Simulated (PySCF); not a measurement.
## Unknowns

- geometry: GFN2-xTB
- GIAO PBE0/pcSseg-1 shieldings
- J: B3LYP/pcJ-1 (spin–dipole term left out of most H,H and C,H couplings)
- code: PySCF 2.14.0 with density-fitted response routines
- non-relativistic, averaged over atoms made equivalent by symmetry, fast rotation or ring inversion, in vacuum, one computed conformer

δ = σ(ref) − σ, references computed at the same level: 1H (σref 31.72) and 13C (σref 186.93) against TMS. Multiplet labels drop J under 1 Hz and among equivalent protons, and merge close values. Unscaled 3J(H,H) run several per cent high. Splittings of carbon signals by F and P are missing where no couplings were computed. Where no couplings were computed, multiplicities follow the n + 1 count of equivalent neighbours, and m marks all less simple cases (inequivalent or close neighbours, rings, F or P nearby). Vicinal couplings that depend on rotamer populations or ring flexing (ring, CH–CH, X–H and H–F types) are those of the one conformer. Shifts are as computed. Against solution values, carbons near 30 ppm lie about +3 ppm off and those near 130 ppm about +5 ppm. Of 1211 compounds with measured shifts, 218 miss one by over three times the rms of a fit or turn the order of signals round; such compounds aren't used in these exercises.

**Question.** C7H15P. 1H NMR (500 MHz, computed): δ 1.74 (m, 4H), 1.47 (m, 4H), 1.41 (m, 2H), 1.37 (m, 2H), 1.14 (m, 3H). 13C{1H} NMR (computed): δ 33.3 (CH2), 32.7 (CH2), 31.9 (CH2), 28.6 (CH2), 12.2 (CH3). What is it?

**Answer.** `P1(CC)CCCCC1`. 5 carbon signals for 7 carbons: some carbons are equivalent by symmetry or fast rotation. Carbon types of the structure: 6 × CH2, 1 × CH3, which accounts for all hydrogens. δC 32.7, 28.6: sp3 CH2 in a ring; a saturated carbon with 2 carbon neighbours and no heteroatom attached. δC 12.2: methyl carbon; aliphatic region, no heteroatom directly attached. δH 1.47, 1.37: hydrogen on an sp3 CH2 bonded to P. δH 1.14: hydrogen on a methyl carbon.

The shifts were computed for this structure.

**Question.** C4H8O. 1H NMR (300 MHz, computed): δ 9.61 (d, J = 6.1 Hz, 1H), 2.11 (sept of d, J = 7.1, 6.1 Hz, 1H), 1.09 (d, J = 7.1 Hz, 6H). 13C{1H} NMR (computed): δ 209.8 (CH), 44.9 (CH), 18.1 (CH3). Give a structure.

**Answer.** SMILES CC(C)C=O. Rings plus π bonds: 1 (no ring in the answer). 3 carbon signals for 4 carbons: some carbons are equivalent by symmetry or fast rotation. Carbon types of the structure: 2 × CH, 2 × CH3, which accounts for all hydrogens. δC 209.8: aldehyde carbonyl carbon; the double bond to the heteroatom, with no lone-pair donor beside it, deshields it most. δC 44.9: sp3 CH α to a carbonyl; the adjacent C=O deshields it moderately. δC 18.1: methyl carbon; aliphatic region, no heteroatom directly attached. δH 9.61: hydrogen on an aldehyde carbonyl carbon; the C=O anisotropy and electron withdrawal place aldehyde protons far downfield. The protons at 1.09 and 2.11 share a coupling of 7.1 Hz (vicinal).

The data come from this structure; uniqueness wasn't tested.

Wall time of the runs: B3LYP/pcJ-1 indirect spin-spin coupling (13 atoms), 18 s; PBE0/pcSseg-1 NMR shielding (2 runs, 13 to 23 atoms), 8.6 s to 1.9 min each. They ran on one thread (processor not recorded). This isn't a like-for-like benchmark.
